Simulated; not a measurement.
Reactions of CH3SSbSe (`[Se]=C[S][SbH2]`).

Program: an electronic-structure code. Geometries: PBE0-D4/def2-TZVP. ΔE: electronic, gas phase. CBS: MP2 limit from def2 TZ/QZ plus the TZ coupled-cluster correction, frozen cores. This one scheme is used for every species, atoms too. For atomizations the MP2-based limit and the directly extrapolated one differ by several kJ/mol either way, and by 10 to 25 for some Ge, Se and Sn compounds, so smaller differences from it don't rank the levels. Functionals use def2-TZVPP. Open shells (•) are unrestricted, without spin–orbit coupling. Spin–orbit coupling would lower the free atoms: a little for C, S; clearly for Se. def2 core potentials past Kr. For I, Sb, Se, Te outer-core shells are correlated without core-valence functions, so the limit isn't a true one: a few kJ/mol of doubt a bond, and 10 to 20 or more in all where bonds break to atoms. Scalar relativity is left out up to krypton. One conformer a species, not always the lowest.

| reaction | PBE-D4 (eV) | HF/CBS(def2) (eV) | ωB97M-V (eV) | CCSD(T)/CBS(def2) (eV) |
| --- | --- | --- | --- | --- |
| `[Se]=C[S][SbH2]` + `C[SiH](O)P` → `C[SiH](O)[SbH2]` + `PSC=[Se]` | 0.28 | 0.28 | 0.26 | 0.28 |
| `[Se]=C[S][SbH2]` + HCl → `[Cl][SbH2]` + `SC=[Se]` | -0.16 | -0.44 | -0.27 | -0.18 |
| `[Se]=C[S][SbH2]` + `[BH2][AlH2]` → `[BH2][AlH][SbH2]` + `SC=[Se]` | -0.36 | -0.33 | -0.35 | -0.34 |
| `[Se]=C[S][SbH2]` + HI → `[SbH2][I]` + `SC=[Se]` | -0.47 | -0.71 | -0.54 | -0.53 |
| `[Se]=C[S][SbH2]` + NH₃ → `NC=[Se]` + `[SH][SbH2]` | -0.31 | -0.71 | -0.46 | -0.28 |
| `[Se]=C[S][SbH2]` + `S[SiH2]Cl` → `Cl[SiH2][S][SbH2]` + `SC=[Se]` | -0.12 | -0.16 | -0.17 | -0.16 |
| `[Se]=C[S][SbH2]` + H₂Te → `[SbH2][TeH]` + `SC=[Se]` | -0.38 | -0.53 | -0.43 | -0.43 |
| `[Se]=C[S][SbH2]` → C• + 3 H• + S• + Sb• + Se• | 21.25 | 12.20 | 20.17 | 20.40 |
| `[Se]=C[S][SbH2]` + H₂Te → `[Se]=C[TeH]` + `[SH][SbH2]` | 0.06 | -0.03 | 0.03 | -0.04 |

Largest T1 diagnostic: 0.017, for `NC=[Se]`.

Wall-clock times of runs on species here (2 to 11 atoms): PBE-D4/def2-TZVPP single point (19 runs), 0.25 to 4.1 s each; PBE0-D4/def2-TZVPP single point (19 runs), 0.2 to 6 s each; B97M-V/def2-TZVPP single point (17 runs), 0.7 to 17 s each; PBE0-D4/def2-TZVP relaxation (19 runs), 0.65 to 59 s each; CCSD(T)/def2-TZVPP single point (19 runs), 0.25 s to 4.1 min each; PBE0-D4/def2-TZVP vibrational analysis (17 runs), 1.5 s to 3.2 min each. They ran on 2 to 4 threads of various AMD EPYC, Arm Neoverse and Intel Xeon processors (where recorded). Some hosts were shared, and the program was a development build.
